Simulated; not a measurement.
A set of 12 reactions (isomerisation), with CCSD(T)/CBS values in kJ/mol:

| reaction | ΔE |
| --- | --- |
| `CC1C[SiH2]O1` → `CC1OC[SiH2]1` | 176.7 |
| `CC1C[SiH2]O1` → `O[SiH]1CCC1` | -62.0 |
| `CC1C[SiH2]O1` → `CC(C)[Si]O` | 23.1 |
| `CC1C[SiH2]O1` → `C=C[SiH](C)O` | -74.1 |
| `[CH2][SiH](O)O`• → `C[SiH]([O])O`• | 77.8 |
| `C[SiH2]N[SiH2]F` → `N[SiH2]C(F)[SiH3]` | 341.0 |
| `CC1C[SiH2]O1` → `CC(C)O[SiH]` | 77.8 |
| `C[SiH2]N[SiH2]F` → `CN([SiH3])[SiH2]F` | 89.3 |
| `CC1C[SiH2]O1` → `CC1(O)C[SiH2]1` | 182.0 |
| `CC1C[SiH2]O1` → `C=CCO[SiH3]` | 59.8 |
| `C[SiH2]N[SiH2]F` → `C[SiH](F)[SiH2]N` | 95.8 |
| `C[SiH2]N[SiH2]F` → `F[SiH2]NC[SiH3]` | 160.3 |

Program: an electronic-structure code. Geometries: PBE0-D4/def2-TZVP. ΔE: electronic, gas phase. CCSD(T)/CBS adds triple-zeta CCSD(T) − MP2 to the extrapolated MP2 energy (def2 sets, frozen cores). Functionals use def2-TZVPP. B3LYP here is the variant with VWN-RPA as its local correlation; programs differ in this. Open shells (•) are unrestricted, without spin–orbit coupling. One conformer a species, not always the lowest.

**Question.** Give the mean, mean absolute and largest difference (level minus CCSD(T)/CBS, kJ/mol) for: PBE-D4, PBE0-D4, ωB97M-V, PBE, PBE0, B3LYP, HF/def2-TZVPP, CCSD/def2-TZVPP, CCSD(T)/def2-TZVPP, HF/def2-QZVPP, MP2/def2-QZVPP, SCS-MP2/def2-QZVPP, HF/CBS(def2), MP2/CBS(def2). (An estimate is asked.)

**Answer.** Computed: 
```
             level   mean  mean absolute  largest
            PBE-D4  -10.1           14.0    -32.1
           PBE0-D4   -2.7           10.5    -18.8
           ωB97M-V   -1.7            4.5    -14.1
               PBE  -10.0           13.2    -30.9
              PBE0   -2.6           10.3    -17.7
             B3LYP   -7.3            8.3    -19.3
     HF/def2-TZVPP    1.4           14.9    -37.2
   CCSD/def2-TZVPP    0.0            3.0     -7.5
CCSD(T)/def2-TZVPP   -0.9            2.5     -6.6
     HF/def2-QZVPP    2.1           15.5    -36.5
    MP2/def2-QZVPP    7.9            8.8     20.2
SCS-MP2/def2-QZVPP    5.4            5.9     10.0
      HF/CBS(def2)    2.2           15.6    -36.5
     MP2/CBS(def2)    8.0            9.2     22.8
```

The largest T1 diagnostic in the set is 0.018, for `C[SiH]([O])O`• (customary mark 0.045).

CCSD(T)/CBS is a level of theory with its own doubt, and the functionals carry their triple-zeta basis error, so these figures describe this set and don't rank the functionals.

Wall-clock times of runs on species here (9 to 13 atoms): PBE-D4/def2-TZVPP single point (15 runs), 1.2 to 4.3 s each; PBE0-D4/def2-TZVPP single point (15 runs), 1.2 to 7.5 s each; wB97M-V/def2-TZVPP single point (15 runs), 4.5 to 25 s each; MP2/def2-QZVPP single point (15 runs), 10 to 46 s each; PBE0-D4/def2-TZVP vibrational analysis (10 runs), 76 s to 5.1 min each; CCSD(T)/def2-TZVPP single point (15 runs), 58 s to 5.8 min each. They ran on 4 threads of various AMD EPYC, Arm Neoverse and Intel Xeon processors (where recorded). Some hosts were shared with other jobs. The program was a development build.
